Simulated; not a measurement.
Computed with an electronic-structure code on PBE0-D4/def2-TZVP structures; ΔE is electronic, products minus reactants. CCSD(T)/CBS is the MP2 limit (def2-TZVPP, def2-QZVPP) plus CCSD(T) − MP2 in def2-TZVPP, frozen cores. This one scheme is used for every species. Functionals use def2-TZVPP. B3LYP here is the variant with VWN-RPA as its local correlation; programs differ in this. HSE06 is defined as in plane-wave codes. For Ti outer-core shells are correlated without core-valence functions, which leaves a few kJ/mol of doubt a bond. Scalar relativity is left out up to krypton. One conformer a species, not always the lowest.

Consider the substitution at a C–F bond: `CCF` + `[OH][Ti]([F])([F])[F]` → `CC[O][Ti]([F])([F])[F]` + H–F.

```csv
level,ΔE (kJ/mol),difference from CCSD(T)/CBS
PBE-D4,-13.0,8.1
BLYP-D4,-12.5,8.6
PBE0-D4,-13.6,7.5
B3LYP-D4,-12.5,8.6
HSE06-D4,-13.6,7.5
CAM-B3LYP-D4,-9.1,12.0
PBE-QIDH,-17.3,3.8
revPBE,-5.4,15.7
r2SCANh,-8.0,13.1
r2SCAN0,-8.6,12.5
LC-ωPBE,-5.9,15.2
CCSD(T)/def2-SVP,-24.3,-3.2
CCSD/def2-TZVPP,-15.9,5.2
CCSD(T)/def2-TZVPP,-20.4,0.7
HF/CBS(def2),0.9,22.0
CCSD/CBS(def2),-16.6,4.5
CCSD(T)/CBS,-21.1,0
```

Largest T1 diagnostic among the species: 0.023, so the coupled-cluster value is less sure than usual.

In def2-TZVPP, CCSD(T) changes the Hartree–Fock value by −21.3 kJ/mol (the triples alone add −4.5 kJ/mol) and MP2 changes it by −27.8 kJ/mol. The D4 term adds −7.9 kJ/mol with B3LYP and −4.7 kJ/mol with PBE0; it sums over pairs of atoms, weighted by their polarisabilities, and B3LYP, whose exchange is more repulsive, gets the larger term. At CCSD(T), def2-SVP lies −3.2 kJ/mol from the extrapolated value and def2-TZVPP +0.7 kJ/mol.

CCSD(T)/CBS has its own doubt, a few kJ/mol and more with outer-core shells, so smaller differences from it don't rank the levels.

Wall times of runs on species here (2 to 12 atoms): CCSD(T)/def2-QZVPP single point, 0.75 s on 2 threads; CCSD(T)/def2-SVP single point (4 runs), 0.15 to 4.9 s each on 2 to 4 threads, plus one NVIDIA H100 GPU for one of the runs; LC-wPBE/def2-TZVPP single point, 3.2 s on one NVIDIA H100 GPU, with 2 threads; PBE0-D4/def2-TZVP vibrational analysis (4 runs), 1.2 s to 2.6 min each on 2 to 4 threads, plus one NVIDIA H100 GPU for one of the runs. They ran on AMD EPYC 7R13 or Arm Neoverse V2 (where recorded). Some hosts and some GPUs were shared, and the program was a development build.
